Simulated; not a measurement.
All-electron atom: Es10+ in [Hg] 5f7 6p2. Calculated with a radial shooting solver on a logarithmic mesh with Libxc functionals: scalar-relativistic Kohn-Sham, PBEsol, spin-polarised, spherical densities, finite nucleus; open shells are filled with parallel spins first (spin-orbit coupling, left out, can overturn this in heavy ions); Fermi nuclear charge, rms radius 5.85 fm (estimated from 0.836 A^(1/3) + 0.57 fm).

Radial electron density D(r) = 4 pi r^2 rho(r):

```
   r/bohr * D(r) (the largest magnitude, 199, reaches the edge; | marks zero)
 0.001198 |          *
 0.001384 |            *
 0.001598 |              *
 0.001845 |                 *
 0.002131 |                    *
 0.002461 |                       *
 0.002842 |                          *
 0.003283 |                             *
 0.003791 |                                *
 0.004378 |                                  *
 0.005016 |                                     *
 0.005793 |                                      *
  0.00669 |                                       *
 0.007726 |                                        *
 0.008923 |                                       *
  0.01031 |                                     *
   0.0119 |                                    *
  0.01374 |                                   *
  0.01587 |                                  *
  0.01833 |                                   *
  0.02117 |                                      *
  0.02426 |                                           *
  0.02801 |                                                *
  0.03235 |                                                    *
  0.03736 |                                                      *
  0.04315 |                                                     *
  0.04983 |                                                 *
  0.05755 |                                             *
  0.06646 |                                           *
  0.07676 |                                            *
  0.08864 |                                                 *
   0.1016 |                                                    *
   0.1173 |                                                    *
   0.1355 |                                              *
   0.1564 |                                      *
   0.1807 |                                 *
   0.2086 |                                   *
    0.241 |                                      *
   0.2783 |                                      *
   0.3214 |                                *
   0.3712 |                       *
   0.4286 |                *
   0.4911 |             *
   0.5672 |             *
    0.655 |            *
   0.7564 |          *
   0.8736 |       *
    1.009 |     *
    1.165 |   *
    1.346 | *
    1.554 |*
    1.795 |*
    2.056 *
    2.375 *
    2.743 *
    3.167 *
    3.658 *
```

D(r) has 4 maxima, at r = 0.00736, 0.0380, 0.107, 0.259 bohr, and minima at 0.0154, 0.0670, 0.187 bohr, inside which lie 1.82, 10.72, 30.18 electrons.

The calculation behind this took 0.29 s on one thread (processor not recorded).
